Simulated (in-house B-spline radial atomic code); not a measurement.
The outermost shell (largest non-relativistic mean radius) with and without relativity; Dirac values are averaged over j. Computed with an all-electron radial atomic-structure program (B-spline basis): non-relativistic Hartree-Fock and Dirac-Hartree-Fock, averages of the configuration (point nuclei without relativity, finite nuclei with it).

| ion | configuration | outermost shell | radius non-relativistic (bohr) | radius Dirac (bohr) | radius change (%) | level non-relativistic (eV) | level Dirac (eV) | spin-orbit splitting (eV) |
| --- | --- | --- | --- | --- | --- | --- | --- | --- |
| He | 1s2 | 1s | 0.92727 | 0.92722 | -0.0054038 | -24.979 | -24.98 | - |
| Be | [He] 2s2 | 2s | 2.6494 | 2.6489 | -0.017797 | -8.416 | -8.4171 | - |
| B | [He] 2s2 2p1 | 2p | 2.2048 | 2.205 | 0.011121 | -8.432 | -8.4288 | 0.0025293 |
| Ga | [Ar] 3d10 4s2 4p1 | 4p | 3.4243 | 3.4226 | -0.04723 | -5.674 | -5.6364 | 0.098205 |
| Mo | [Kr] 4d5 5s1 | 5s | 4.0787 | 3.9149 | -4.0159 | -5.454 | -5.7701 | - |
| Xe | [Kr] 4d10 5s2 5p6 | 5p | 2.338 | 2.3148 | -0.99172 | -12.444 | -12.446 | 1.4359 |
| Nd | [Xe] 4f4 6s2 | 6s | 4.9887 | 4.7678 | -4.427 | -4.518 | -4.7391 | - |
| Pm | [Xe] 4f5 6s2 | 6s | 4.9342 | 4.7052 | -4.6427 | -4.568 | -4.8026 | - |
| Re | [Xe] 4f14 5d5 6s2 | 6s | 3.6942 | 3.277 | -11.292 | -6.386 | -7.5724 | - |
| At | [Xe] 4f14 5d10 6s2 6p5 | 6p | 2.7022 | 2.6242 | -2.8849 | -10.337 | -10.486 | 3.4753 |
| Ac | [Rn] 6d1 7s2 | 7s | 5.2341 | 4.6016 | -12.084 | -4.381 | -5.1857 | - |
| Cf | [Rn] 5f10 7s2 | 7s | 5.0067 | 4.2373 | -15.367 | -4.508 | -5.4089 | - |
| Ds | [Rn] 5f14 6d9 7s1 | 7s | 4.117 | 2.7152 | -34.05 | -5.393 | -10.841 | - |

Cost: 26 timed runs behind this took 0.02 to 3.4 s of wall time each (median 0.24 s), on one thread (processor not recorded).
